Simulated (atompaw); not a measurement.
**cadmium (Cd) PAW (atompaw): all-electron and pseudo phase curves**

atompaw 4.2.0.5 input, output lines left out:

```
Cd 48
GGA-PBE scalarrelativistic loggrid 1500 logderivrange -12 5 426
5 5 4 0 0 0
5 0 0
5 1 0
4 2 9
0 0 0
c
c
c
v
v
c
c
v
v
c
v
3
1.90 1.60 1.85 0.95
n
n
y
-2.1
n
y
-0.15
n
bloechl sinc
bessel
```

The phase is arctan(r·u′/u) with u = r·R(r), unwrapped; energies in Ry, scanned from -12 to 5 Ry. A pole is an energy at which the radial function vanishes at the test radius. The pseudo phase is shifted by a multiple of π to meet the all-electron one at the reference energy, and phase errors are pseudo minus all-electron; the curves can meet again beyond the range given. Levels narrower than the energy grid can be missing from the lists of poles.

```csv
channel,radius (bohr),reference energy (Ry),"poles, all-electron","poles, pseudo",unbroken range about the reference energy with phases within 0.05 rad,phase error 1 Ry above the reference energy (rad)
s,1.90,-2.37,"-10.28, 3.69","-10.28, 3.59",the whole range,-0.001
p,1.90,-1.78,-7.28,-7.28,the whole range,+0.001
d,1.90,-3.37,-2.64,-2.64,below 2.6,+0.000
f,1.90,-0.15,2.42,2.88,below 2.3,+0.029
```

Phases in the p channel:

| E (Ry) | all-electron | pseudo |
| --- | --- | --- |
| -12.00 | 1.383 | 1.383 |
| -11.52 | 1.375 | 1.376 |
| -11.04 | 1.367 | 1.367 |
| -10.56 | 1.357 | 1.357 |
| -10.08 | 1.345 | 1.345 |
| -9.60 | 1.328 | 1.328 |
| -9.12 | 1.304 | 1.304 |
| -8.64 | 1.259 | 1.260 |
| -8.16 | 1.136 | 1.137 |
| -7.68 | -0.572 | -0.571 |
| -7.20 | -1.607 | -1.607 |
| -6.72 | -1.710 | -1.709 |
| -6.24 | -1.755 | -1.755 |
| -5.76 | -1.786 | -1.786 |
| -5.28 | -1.814 | -1.814 |
| -4.80 | -1.842 | -1.842 |
| -4.32 | -1.872 | -1.872 |
| -3.84 | -1.908 | -1.907 |
| -3.36 | -1.951 | -1.951 |
| -2.88 | -2.008 | -2.008 |
| -2.40 | -2.087 | -2.086 |
| -1.92 | -2.201 | -2.201 |
| -1.44 | -2.380 | -2.380 |
| -0.96 | -2.677 | -2.676 |
| -0.48 | -3.135 | -3.133 |
| 0.00 | -3.638 | -3.635 |
| 0.48 | -4.001 | -3.998 |
| 0.96 | -4.222 | -4.219 |
| 1.44 | -4.358 | -4.355 |
| 1.92 | -4.449 | -4.446 |
| 2.40 | -4.513 | -4.510 |
| 2.88 | -4.561 | -4.558 |
| 3.36 | -4.598 | -4.596 |
| 3.84 | -4.629 | -4.626 |
| 4.32 | -4.654 | -4.651 |
| 4.80 | -4.676 | -4.673 |

The atompaw run behind this took 1.4 s of wall time on one thread (processor not recorded). The command was `atompaw < Cd.input > Cd.log`.
